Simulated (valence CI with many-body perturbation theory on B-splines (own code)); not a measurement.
# Rf LXXI: magnetic and hyperfine properties of the levels

Computed by valence CI with perturbative core correlation (CI+MBPT): six valence electrons over a frozen Dirac-Fock core [Ar] 3d10, radial functions for each j: 9 s, 9 p, 8 d, 6 f, 3 g, 1 h, with the one-electron correlation potential Σ1 (screened to all orders), the two-electron term Σ2, the three-electron term Σ3, Breit, model QED; selected single and double excitations, second order for the rest, scaled by the run's own slope (own B-spline code, finite nucleus).

The last digits are not significant, and no measured levels were compared; by estimate large intervals hold to a few tenths of a per cent, small ones and those within an open d or f shell to about a per cent. Among the levels kept, up to 680 cm⁻¹ of a level comes from second order outside the variational space, and about a tenth of that is noise between levels of different J, which matters for small intervals.

A/g_I is the dipole constant over the nuclear g factor μ/I (μ in nuclear magnetons, uniformly magnetised nucleus), B/Q the quadrupole constant per barn. Both hold the static response of the core; the bare values leave it out. Large factors of s and p1/2 electrons are usually good to 5 to 10 %; those of open d and f shells near neutrality can be off by tens of per cent, and small factors of p3/2, d and f electrons come from cancelling terms and can be off by a factor of two or in sign, in half-filled shells by more. B is blank for J = 1/2, where it vanishes, and for nearly pure S terms. Energies count from the lowest level. Levels with J = 0 are left out.

Levels are named by their leading jj configuration (3d3/2^4 stands for four electrons in 3d with j = 3/2), which in mixed levels can hold well under half, so a name can repeat and another be missing. Letters in brackets count levels of one name in rising energy.

| Level | E (eV) | g | A/g_I (MHz) | A/g_I bare | B/Q (MHz/b) | B/Q bare |
| --- | --- | --- | --- | --- | --- | --- |
| (4s^2 4p1/2^2 4p3/2^2) J=2 | 0.00 | 1.326 | 220000 | 211000 | 21100 | 20600 |
| (4s^2 4p1/2^2 4p3/2 4d3/2) J=2 | 266.34 | 1.046 | 169000 | 165000 | -5540 | -5380 |
| (4s^2 4p1/2^2 4p3/2 4d3/2) J=1 | 272.86 | 1.082 | 164000 | 160000 | -233000 | -229000 |
| (4s^2 4p1/2^2 4p3/2 4d3/2) J=3 | 273.18 | 1.070 | 167000 | 163000 | 573000 | 561000 |
| (4s^2 4p1/2^2 4p3/2 4d5/2) J=4 | 385.22 | 1.244 | 108000 | 105000 | 568000 | 555000 |
| (4s^2 4p1/2^2 4p3/2 4d5/2) J=2 | 393.09 | 1.218 | 60600 | 60400 | -330000 | -322000 |
| (4s^2 4p1/2^2 4p3/2 4d5/2) J=3 | 408.93 | 1.215 | 94200 | 92200 | -48100 | -46700 |
| (4s^2 4p1/2^2 4p3/2 4d5/2) J=1 | 415.55 | 1.066 | -93600 | -85900 | 71700 | 70200 |
| (4s^2 4p1/2^2 4d3/2^2) J=2 | 538.04 | 0.772 | 117000 | 118000 | 1360 | 1330 |
| (4s^2 4p1/2 4p3/2^3) J=1 | 605.91 | 1.490 | -886000 | -869000 | -252000 | -246000 |
| (4s^2 4p1/2 4p3/2^3) J=2 | 612.14 | 1.148 | 1320000 | 1290000 | -523000 | -511000 |
| (4s^2 4p1/2^2 4d3/2 4d5/2) J=3 | 661.97 | 1.067 | 64700 | 65300 | 10600 | 10100 |
| (4s^2 4p1/2^2 4d3/2 4d5/2) J=4 | 665.16 | 1.035 | 75400 | 75700 | 234000 | 229000 |
| (4s^2 4p1/2^2 4d3/2 4d5/2) J=2 | 668.86 | 1.137 | 49900 | 50600 | -61600 | -61100 |
| (4s^2 4p1/2^2 4d3/2 4d5/2) J=1 | 673.51 | 1.499 | -12100 | -11500 | 29900 | 29400 |
| (4s^2 4p1/2^2 4p3/2 4f5/2) J=3 | 689.33 | 0.982 | 76000 | 75600 | -105000 | -104000 |
| (4s^2 4p1/2^2 4p3/2 4f5/2) J=2 | 694.99 | 0.919 | 46600 | 48200 | -324000 | -317000 |
| (4s^2 4p1/2^2 4p3/2 4f5/2) J=1 | 697.38 | 0.482 | -128000 | -116000 | 52600 | 50700 |
| (4s^2 4p1/2^2 4p3/2 4f5/2) J=4 | 703.50 | 1.069 | 90700 | 89900 | 370000 | 360000 |
| (4s^2 4p1/2^2 4p3/2 4f7/2) J=5 | 730.32 | 1.193 | 74900 | 73400 | 497000 | 482000 |
| (4s^2 4p1/2^2 4p3/2 4f7/2) J=3 | 730.69 | 1.145 | 14100 | 15700 | -395000 | -389000 |
| (4s^2 4p1/2^2 4p3/2 4f7/2) J=4 | 732.32 | 1.150 | 56200 | 55600 | -111000 | -112000 |
| (4s^2 4p1/2^2 4p3/2 4f7/2) J=2 | 743.13 | 1.045 | -84400 | -78000 | 137000 | 132000 |
| (4s^2 4p1/2^2 4d5/2^2) J=4 | 799.41 | 1.175 | 44500 | 45000 | 62600 | 61400 |
| (4s 4p1/2^2 4p3/2^3) J=2 | 800.26 | 1.481 | 2990000 | 2910000 | -490000 | -479000 |
| (4s^2 4p1/2^2 4d5/2^2) J=2 | 802.84 | 1.186 | 39600 | 40400 | -38200 | -37600 |
| (4s 4p1/2^2 4p3/2^3) J=1 | 820.30 | 1.173 | -2400000 | -2350000 | -216000 | -211000 |
| (4s^2 4p1/2 4p3/2^2 4d3/2) J=2 [a] | 864.72 | 1.028 | 672000 | 656000 | -245000 | -240000 |
| (4s^2 4p1/2 4p3/2^2 4d3/2) J=1 [a] | 865.14 | 1.018 | 526000 | 513000 | -58600 | -57700 |
| (4s^2 4p1/2 4p3/2^2 4d3/2) J=3 [a] | 871.02 | 1.059 | 622000 | 607000 | 22500 | 22500 |
| (4s^2 4p1/2 4p3/2^2 4d3/2) J=4 | 876.21 | 1.040 | 733000 | 716000 | 91900 | 91200 |
| (4s^2 4p1/2 4p3/2^2 4d3/2) J=2 [b] | 886.27 | 0.792 | 1130000 | 1110000 | 296000 | 291000 |
| (4s^2 4p1/2 4p3/2^2 4d3/2) J=3 [b] | 899.30 | 1.161 | -82400 | -81300 | 49500 | 48800 |
| (4s^2 4p1/2 4p3/2^2 4d3/2) J=2 [c] | 902.30 | 1.241 | 304000 | 295000 | -22300 | -22500 |
| (4s^2 4p1/2 4p3/2^2 4d3/2) J=1 [b] | 905.38 | 1.531 | 816000 | 790000 | 45800 | 44800 |

Timing: the run behind this took 9.8 min (wall time) on one thread of Intel Xeon at 2.3 GHz. The host was shared, so the time is rough.
